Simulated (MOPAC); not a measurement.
MOPAC input (AM1):

```
AM1 FORCE THERMO(298,298) PRECISE LET CHARGE=1 GEO-OK AUX(PRECISION=9) THREADS=1
CBrF2

F    -1.65937809 1   -1.01191098 1   -0.02281009 1
C    -0.86781646 1    0.02589127 1   -0.01914424 1
F    -1.59551011 1    1.10901704 1   -0.04899347 1
Br    1.03526578 1   -0.03088516 1    0.02283818 1
```

Output:

```
 *******************************************************************************
 **                                                                           **
 **                              MOPAC v23.2.5                                **
 **                                                                           **
 *******************************************************************************
 ** MOPAC's Digital Object Identifier: https://doi.org/10.5281/zenodo.6511958 **
 **                                                                           **
 ** Please cite the open-source release paper for use of this MOPAC version:  **
 ** J. E. Moussa and J. J. P. Stewart (2026)                                  **
 ** MOPAC: An open-source semiempirical molecular orbital program             **
 ** J. Open Source Softw., 11(119), 8025, https://doi.org/10.21105/joss.08025 **
 *******************************************************************************

                              AM1 CALCULATION RESULTS

 *******************************************************************************
 *  AM1        - The AM1 Hamiltonian to be used
 *  GEO-OK     - OVERRIDE INTERATOMIC DISTANCE AND OTHER SAFETY CHECKS
 *
 *
 *
 *                 CHARGE ON SYSTEM = +1
 *
 *
 *
 *  LET        - OVERRIDE SOME SAFETY CHECKS
 *  PRECISE    - TIGHTER CRITERIA TO BE USED
 *  FORCE      - FORCE CALCULATION SPECIFIED
 *  AUX        - OUTPUT AUXILIARY INFORMATION
 *  THERMO     - THERMODYNAMIC QUANTITIES TO BE CALCULATED
 *******************************************************************************
AM1 FORCE THERMO(298,298) PRECISE LET CHARGE=1 GEO-OK AUX(PRECISION=9) THREADS=1
 CBrF2

   ATOM   CHEMICAL          X               Y               Z
  NUMBER   SYMBOL      (ANGSTROMS)     (ANGSTROMS)     (ANGSTROMS)

     1       F         -1.65937809  *  -1.01191098  *  -0.02281009  *
     2       C         -0.86781646  *   0.02589127  *  -0.01914424  *
     3       F         -1.59551011  *   1.10901704  *  -0.04899347  *
     4      Br          1.03526578  *  -0.03088516  *   0.02283818  *

          CARTESIAN COORDINATES

    NO.       ATOM           X           Y           Z

     1         F         -1.6594     -1.0119     -0.0228
     2         C         -0.8678      0.0259     -0.0191
     3         F         -1.5955      1.1090     -0.0490
     4        Br          1.0353     -0.0309      0.0228

  C: (AM1): M.J.S. DEWAR ET AL, J. AM. CHEM. SOC. 107 3902-3909 (1985)
  F: (AM1): M.J.S. DEWAR AND E. G. ZOEBISCH, THEOCHEM, 180, 1 (1988).
 Br: (AM1): M.J.S. DEWAR AND E. G. ZOEBISCH, THEOCHEM, 180, 1 (1988).

           Empirical Formula: C F2 Br  =     4 atoms

      MOLECULAR POINT GROUP   :   C2v

      RHF CALCULATION, NO. OF DOUBLY OCCUPIED LEVELS = 12

          HEAT OF FORMATION =     142.922051 KCALS/MOLE

          CARTESIAN COORDINATE DERIVATIVES

   NUMBER  ATOM         X            Y            Z

     1       F     -0.004003    -0.000149     0.000000
     2       C      0.003224     0.011683     0.000000
     3       F     -0.001733    -0.009524     0.000000
     4      Br      0.002513    -0.002010     0.000000

 DIPOLE           X         Y         Z       TOTAL
 POINT-CHG.     8.312    -2.852    -0.000     8.788
 HYBRID        -0.471     0.658    -0.000     0.809
 SUM            7.841    -2.194    -0.000     8.142

          GRADIENT NORM =   0.01634

          MOLECULAR WEIGHT =  129.91

          ROTATIONAL CONSTANTS IN CM(-1)

          A =    0.39409220   B =    0.08656150   C =    0.07097254

           PRINCIPAL MOMENTS OF INERTIA IN UNITS OF 10**(-40)*GRAM-CM**2

          A =       71.0310   B =      323.3857   C =      394.4167

          ORIENTATION OF MOLECULE IN FORCE CALCULATION

    NO.       ATOM         X         Y         Z

     1          F      -1.8579    0.7714    0.0000
     2          C      -0.5527    0.7714    0.0000
     3          F      -0.1329    2.0073    0.0000
     4         Br       0.5564   -0.7767   -0.0000

    FIRST DERIVATIVES WILL BE USED IN THE CALCULATION OF SECOND DERIVATIVES

    FOR POINT-GROUP C2v  THERE ARE   4 UNIQUE SYMMETRY FUNCTIONS.


(To convert to Hartree/Bohr^2, multiply by (10^(-21) x N x a0^2)/(4.184 x 627.51) =  0.0642)

           FORCE MATRIX IN MILLIDYNES/ANGSTROM

                  F  1       C  2       F  3      Br  4
 ------------------------------------------------------
     F    1  10.452582
     C    2   8.748079  14.859913
     F    3   1.824470   8.748981  10.452582
    Br    4   1.027503   1.695273   1.027499   3.192931

          HEAT OF FORMATION =     142.922051 KCALS/MOLE

          ZERO POINT ENERGY       6.973 KCAL/MOL

           NORMAL COORDINATE ANALYSIS (Total motion = 1 Angstrom)

   Root No.       1         2         3         4         5         6

                 1 B2      1 A1      1 B1      2 A1      3 A1      2 B2

                 335.3     377.1     570.4     623.8    1433.0    1537.9

           1    0.2348   -0.0837   -0.0000    0.2400    0.2462   -0.2172
           2   -0.2211    0.3333    0.0000    0.1682   -0.0092   -0.0016
           3   -0.0000    0.0000   -0.1511   -0.0000   -0.0000   -0.0000
           4    0.2301   -0.0813    0.0000    0.2089   -0.2932    0.4593
           5    0.1648    0.1135   -0.0000   -0.2915    0.4092    0.3291
           6    0.0000    0.0000    0.6690   -0.0000    0.0000    0.0000
           7   -0.1338   -0.2887   -0.0000   -0.2364   -0.0705   -0.0714
           8    0.2934    0.1864    0.0000   -0.1731   -0.2360   -0.2051
           9    0.0000    0.0000   -0.1511   -0.0000   -0.0000    0.0000
          10   -0.0586    0.1008   -0.0000   -0.0322    0.0023   -0.0004
          11   -0.0420   -0.1406    0.0000    0.0450   -0.0032   -0.0003
          12   -0.0000   -0.0000   -0.0287    0.0000   -0.0000   -0.0000

           MASS-WEIGHTED COORDINATE ANALYSIS (NORMAL COORDINATES)

   Root No.       1         2         3         4         5         6

                 1 B2      1 A1      1 B1      2 A1      3 A1      2 B2

                 335.3     377.1     570.4     623.8    1433.0    1537.9

           1    0.4433   -0.1368   -0.0000    0.4653    0.4638   -0.3991
           2   -0.4175    0.5447    0.0000    0.3261   -0.0173   -0.0030
           3   -0.0000    0.0000   -0.2623   -0.0000   -0.0000   -0.0000
           4    0.3454   -0.1057    0.0000    0.3220   -0.4393    0.6711
           5    0.2475    0.1475   -0.0000   -0.4495    0.6131    0.4808
           6    0.0000    0.0000    0.9230   -0.0000    0.0000    0.0000
           7   -0.2527   -0.4718   -0.0000   -0.4585   -0.1328   -0.1312
           8    0.5540    0.3047    0.0000   -0.3357   -0.4448   -0.3769
           9    0.0000    0.0000   -0.2623   -0.0000   -0.0000    0.0000
          10   -0.2268    0.3377   -0.0000   -0.1282    0.0089   -0.0016
          11   -0.1625   -0.4714    0.0000    0.1790   -0.0124   -0.0012
          12   -0.0000   -0.0000   -0.1021    0.0000   -0.0000   -0.0000

          DESCRIPTION OF VIBRATIONS

 VIBRATION          1    1B2         ATOM PAIR     ENERGY CONTRIBUTION    RADIAL
 FREQUENCY           335.25         F 1 -- F 3         +32.7% (177.4%)      0.0%
 TRANSITION DIPOLE   0.8938         C 2 -- Br4         +27.7% (163.2%)      0.0%
 TRAVEL (Ang.)       0.1816         C 2 -- F 3         +19.8% (137.8%)      2.1%
 REDUCED MASS        6.1001         F 1 -- C 2         +19.8% (137.8%)      2.1%
 EFFECTIVE MASS     22.7804
 FORCE CONSTANT      0.4040

 VIBRATION          2    1A1         ATOM PAIR     ENERGY CONTRIBUTION    RADIAL
 FREQUENCY           377.10         F 1 -- F 3         +42.0% ( 92.0%)    100.0%
 TRANSITION DIPOLE   0.0675         C 2 -- Br4         +29.0% ( 76.5%)    100.0%
 TRAVEL (Ang.)       0.1181         F 1 -- C 2         +14.5% ( 54.1%)      0.6%
 REDUCED MASS       12.8269         C 2 -- F 3         +14.5% ( 54.1%)      0.6%
 EFFECTIVE MASS     35.2171
 FORCE CONSTANT      1.0747

 VIBRATION          3    1B1         ATOM PAIR     ENERGY CONTRIBUTION    RADIAL
 FREQUENCY           570.42         C 2 -- F 3         +34.5% ( 92.1%)      0.0%
 TRANSITION DIPOLE   1.2290         F 1 -- C 2         +34.5% ( 92.1%)      0.0%
 TRAVEL (Ang.)       0.1152         C 2 -- Br4         +30.3% ( 86.2%)      0.0%
 REDUCED MASS        8.9073         F 1 -- F 3          +0.8% ( 13.8%)      0.0%
 EFFECTIVE MASS     13.2903
 FORCE CONSTANT      1.7076

 VIBRATION          4    2A1         ATOM PAIR     ENERGY CONTRIBUTION    RADIAL
 FREQUENCY           623.78         F 1 -- F 3         +33.3% (117.0%)    100.0%
 TRANSITION DIPOLE   2.2918         C 2 -- Br4         +26.2% (103.8%)    100.0%
 TRAVEL (Ang.)       0.1432         F 1 -- C 2         +20.3% ( 91.3%)      3.3%
 REDUCED MASS        5.2720         C 2 -- F 3         +20.3% ( 91.3%)      3.3%
 EFFECTIVE MASS     19.3179
 FORCE CONSTANT      1.2086

 VIBRATION          5    3A1         ATOM PAIR     ENERGY CONTRIBUTION    RADIAL
 FREQUENCY          1433.03         C 2 -- F 3         +34.8% ( 81.6%)     67.2%
 TRANSITION DIPOLE   4.4333         F 1 -- C 2         +34.8% ( 81.6%)     67.2%
 TRAVEL (Ang.)       0.0913         C 2 -- Br4         +18.8% ( 59.9%)    100.0%
 REDUCED MASS        5.6506         F 1 -- F 3         +11.5% ( 47.0%)    100.0%
 EFFECTIVE MASS     14.8608
 FORCE CONSTANT      6.8369

 VIBRATION          6    2B2         ATOM PAIR     ENERGY CONTRIBUTION    RADIAL
 FREQUENCY          1537.91         C 2 -- F 3         +36.0% ( 86.3%)     83.0%
 TRANSITION DIPOLE   4.6229         F 1 -- C 2         +36.0% ( 86.3%)     83.0%
 TRAVEL (Ang.)       0.0819         C 2 -- Br4         +22.8% ( 68.6%)      0.0%
 REDUCED MASS        6.5416         F 1 -- F 3          +5.2% ( 32.8%)      0.0%
 EFFECTIVE MASS     14.0683
 FORCE CONSTANT      9.1158

      SYMMETRY NUMBER FOR POINT-GROUP C2v =  2

          SYSTEM IS A GROUND STATE

 CBrF2

          MOLECULE IS NOT LINEAR

          THERE ARE  6 GENUINE VIBRATIONS IN THIS SYSTEM
          THIS THERMODYNAMICS CALCULATION IS LIMITED TO
          MOLECULES WHICH HAVE NO INTERNAL ROTATIONS

                    CALCULATED THERMODYNAMIC PROPERTIES
                                          *
   TEMP. (K)   PARTITION FUNCTION   H.O.F.    ENTHALPY  HEAT CAPACITY ENTROPY
                                   KCAL/MOL   CAL/MOLE    CAL/K/MOL  CAL/K/MOL

 298.00  VIB.     0.1674D+01                   655.0817     5.3587     3.2223
         ROT.     0.5369D+05                   888.2803     2.9808    24.6233
         INT.     0.8988D+05                  1543.3620     8.3395    27.8456
         TRA.     0.1432D+28                  1480.4672     4.9680    40.4958
         TOT.                      142.922    3023.8292    13.3075    68.3414

   *: NOTE: HEATS OF FORMATION ARE RELATIVE TO THE
            ELEMENTS IN THEIR STANDARD STATE AT 298K
              (=  Standard Enthalpy of Formation).

            Hvib:  Zero-point energy is not included.
                   frequencies of less than zero cm-1 are not included.
            Hrot = (3/2)RT
            Htra = (3/2)RT + pV = (5/2)RT

            Heat capacity is Cp, not Cv

          For more information, see: HTTP://OpenMOPAC.net/Manual/thermochemistry.html

           FORCE CONSTANT IN CARTESIAN COORDINATES (Millidynes/A)

    ATOM   CHEMICAL       X               Y               Z
   NUMBER   SYMBOL  FORCE CONSTANT  FORCE CONSTANT  FORCE CONSTANT

      1       F       10.382485        1.160973        0.250148
      2       C       10.733228        9.958740        1.961645
      3       F        2.210302        9.333157        0.250148
      4      Br        1.346702        2.229928        0.158224

 **********************
 *                    *
 * JOB ENDED NORMALLY *
 *                    *
 **********************

 == MOPAC DONE ==
```

The dipole moment of an ion depends on the origin.
